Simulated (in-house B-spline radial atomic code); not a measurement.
Orbital energies and mean radii along the 86-electron series, configuration [Xe] 4f14 5d10 6s2 6p6. The effective charge is n√(-2ε), a non-relativistic measure. Computed with a radial B-spline atomic code at the basis-set limit: Dirac-Hartree-Fock, average of the configuration, finite nuclei.

| ion | Z | energy of 5s1/2 (Eh) | mean radius of 5s1/2 (bohr) | energy of 5d3/2 (Eh) | mean radius of 5d3/2 (bohr) | energy of 5p3/2 (Eh) | mean radius of 5p3/2 (bohr) | energy of 5d5/2 (Eh) | mean radius of 5d5/2 (bohr) | effective charge of 5s1/2 |
| --- | --- | --- | --- | --- | --- | --- | --- | --- | --- | --- |
| Rn | 86 | -8.4089 | 0.77585 | -2.1898 | 1.0562 | -5.1759 | 0.89729 | -2.0166 | 1.09 | 20.505 |
| Fr+ | 87 | -9.3813 | 0.75616 | -2.8349 | 1.0157 | -5.9559 | 0.87296 | -2.6416 | 1.0477 | 21.658 |
| Ra2+ | 88 | -10.437 | 0.73732 | -3.5531 | 0.97854 | -6.8097 | 0.84992 | -3.3381 | 1.0089 | 22.844 |
| Ac3+ | 89 | -11.569 | 0.71927 | -4.3357 | 0.94437 | -7.7285 | 0.82806 | -4.0974 | 0.9733 | 24.051 |
| Th4+ | 90 | -12.77 | 0.70199 | -5.1774 | 0.91281 | -8.707 | 0.8073 | -4.9142 | 0.94052 | 25.268 |
| Pa5+ | 91 | -14.039 | 0.6854 | -6.0749 | 0.88359 | -9.7419 | 0.78756 | -5.7852 | 0.91023 | 26.494 |
| U6+ | 92 | -15.373 | 0.66949 | -7.026 | 0.85642 | -10.831 | 0.76876 | -6.7081 | 0.88214 | 27.724 |

Task: How does the screening of 5s1/2 change?

Result: Z less the effective charge goes from 65.50 at Z = 86 to 64.28 at Z = 92; as the effective charge is taken from the energy by the non-relativistic formula, relativistic binding enters this too.

Cost: 7 timed runs behind this took 1.3 to 2.1 s of wall time each (median 1.7 s), on one thread (processor not recorded).
